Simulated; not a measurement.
Question: Charge is removed step by step from the 3p down level of the iron ion Fe2+, starting from [Ne] 3s2 3p(up 3, down 3) 3d6. Code: a radial shooting solver on a logarithmic mesh with Libxc functionals. Model: non-relativistic Kohn-Sham, PBE, spin-polarised, spherical densities, point nucleus; open shells are filled with parallel spins first. At the starting occupation the eigenvalue is -75.257 eV. Estimate the energy to remove one whole electron from this level, the eigenvalue at the end, and how far E(n) bends from a straight line.

Answer: Delta-SCF 84.191 eV; final eigenvalue -93.497 eV; the deviation from the straight line is -2.283 eV at 0.5 electron removed, the largest on the grid computed. Slater's transition state (half an electron removed) gives 84.098 eV. Integrating minus the eigenvalue over the occupation (Janak's theorem) gives 84.191 eV. The mean slope of the eigenvalue, de/dn, is 18.2 eV per electron.

Time and hardware: 5 timed runs behind this needed 0.1 to 0.11 s of wall time each (median 0.11 s), on one thread (processor not recorded).
